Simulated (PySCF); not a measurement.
Isomers of C7H10Ge. Theory: PySCF 2.14.0, density-fitted response routines, TDDFT CAM-B3LYP/def2-SVPD, vertical, gas phase, core orbitals frozen in the response. Geometries: PBE0-D3(BJ)/def2-SVP; one conformer of each isolated species. Triplets are in the Tamm–Dancoff approximation. Relativistic effects are left out although some hold elements past zinc.

A. `C(C)([C]1[GeH2][CH]=CC=1)=C`
B. `C=CC#C/C=[C](\C)[GeH3]`
C. `CC#C[C@H]1C=C[CH2][GeH2]1`

Lowest singlet levels (six at most, fewer where fewer were computed) with oscillator strengths:

1. 310 nm (f 0.213); 234 nm (f 0.000); 209 nm (f 0.001); 208 nm (f 0.004); 206 nm (f 0.033); 203 nm (f 0.000)
2. 206 nm (f 0.011); 195 nm (f 0.012); 194 nm (f 0.006); 190 nm (f 0.031); 186 nm (f 0.008); 183 nm (f 0.023); T1 4.33 eV
3. 274 nm (f 0.815); 262 nm (f 0.000); 221 nm (f 0.001); 197 nm (f 0.007); 195 nm (f 0.001); 189 nm (f 0.000); T1 2.69 eV

Question: Which spectrum belongs to which structure?

Answer: 1 = A, 2 = C, 3 = B.
- A: S1 at 4.00 eV, HOMO→LUMO (95%); Löwdin shares by element: HOMO carbon 67% or more (atoms not listed hold the other 33%); LUMO carbon 60% or more (atoms not listed hold the other 40%); HOMO -7.37 and LUMO -0.68 eV; point group Cs, 2 of its 6 listed states under f = 0.0005.
- B: S1 at 4.52 eV, HOMO→LUMO (92%); Löwdin shares by element: HOMO carbon 66% or more (atoms not listed hold the other 34%); LUMO carbon 60% or more (atoms not listed hold the other 40%); HOMO -7.55 and LUMO -0.56 eV.
- C: S1 at 6.01 eV, HOMO→LUMO (31%), HOMO→LUMO+1 (18%), HOMO→LUMO+2 (16%); Löwdin shares by element: HOMO carbon 66% or more, germanium 8% (atoms not listed hold the other 26%); LUMO germanium 32%, carbon 14% or more, hydrogen 7% or more (atoms not listed hold the other 47%); HOMO -7.94 and LUMO 1.07 eV.

Timing: 3 timed runs behind this (TDDFT CAM-B3LYP/def2-SVPD; inputs of 18 atoms) needed 3.1 to 13 min of wall time each, on one thread of Arm Neoverse N1 (where recorded). Some hosts were shared, so the times are rough.
